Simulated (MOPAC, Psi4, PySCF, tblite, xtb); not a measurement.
Dimer C3H6O ··· H4OSi (SMILES CC(C)=O and O[SiH3]), singlet at R = 4.32 Å between the centres of mass, closest contact 1.85 Å (lowest of the rigid-body minima from ten starts at GFN2-xTB). Geometry in Å and degrees:

```
O
C 1 1.2088
C 2 1.5127 1 121.80
H 3 1.0873 2 110.10 1 -1.28
H 3 1.0929 4 109.84 2 121.63
H 3 1.0931 4 109.70 5 117.11
C 2 1.5128 1 121.79 3 179.95
H 7 1.0873 2 110.10 1 -0.77
H 7 1.0929 8 109.81 2 121.54
H 7 1.0930 8 109.73 9 117.12
H 1 1.8479 2 119.68 3 173.32
O 11 0.9598 1 168.32 2 -15.74
Si 12 1.6525 11 118.64 1 -108.31
H 13 1.4758 12 105.85 11 179.97
H 13 1.4842 14 109.86 12 -120.66
H 13 1.4842 14 109.86 15 -118.68
```

Computed with: GFN2-xTB (tblite); SAPT0/jun-cc-pVDZ, frozen core (Psi4); BLYP/def2-TZVP, counterpoise-corrected (Psi4); BLYP-D3(BJ)/def2-TZVP, counterpoise-corrected (Psi4); PBE/def2-TZVP, counterpoise-corrected (Psi4); PBE-D3(BJ)/def2-TZVP, counterpoise-corrected (Psi4); HF/aug-cc-pVDZ, counterpoise-corrected (Psi4); MP2/aug-cc-pVDZ = Psi4 with DF-MP2/aug-cc-pVDZ, frozen core, counterpoise-corrected; SCS-MP2/aug-cc-pVDZ = Psi4 with DF-SCS-MP2/aug-cc-pVDZ, frozen core, counterpoise-corrected; PM3, restricted, heats of formation (MOPAC); PM7, restricted, heats of formation (MOPAC); GFN1-xTB (xtb); RKS-B3LYP/6-31G* = restricted B3LYP/6-31G*, spherical d, no counterpoise correction (PySCF); RMP2/3-21G = restricted MP2 (frozen core)/3-21G, no counterpoise correction (PySCF); RHF/STO-3G = restricted Hartree-Fock/STO-3G, no counterpoise correction (PySCF); RKS-BP86/6-31G* = PySCF with restricted BP86/6-31G*, spherical d, no counterpoise correction.

### Question
What interaction energy does each level give?

### Answer

| method | E_int / kcal/mol |
|---|---|
| RMP2/3-21G | -14.04 |
| RKS-B3LYP/6-31G* | -9.53 |
| RKS-BP86/6-31G* | -8.96 |
| PBE-D3(BJ)/def2-TZVP | -8.26 |
| SAPT0/jun-cc-pVDZ | -7.99 |
| BLYP-D3(BJ)/def2-TZVP | -7.96 |
| PM7 | -6.99 |
| PBE/def2-TZVP | -6.95 |
| GFN2-xTB | -6.87 |
| GFN1-xTB | -6.73 |
| MP2/aug-cc-pVDZ | -6.70 |
| SCS-MP2/aug-cc-pVDZ | -5.86 |
| BLYP/def2-TZVP | -5.53 |
| HF/aug-cc-pVDZ | -5.02 |
| RHF/STO-3G | -4.26 |
| PM3 | -1.94 |
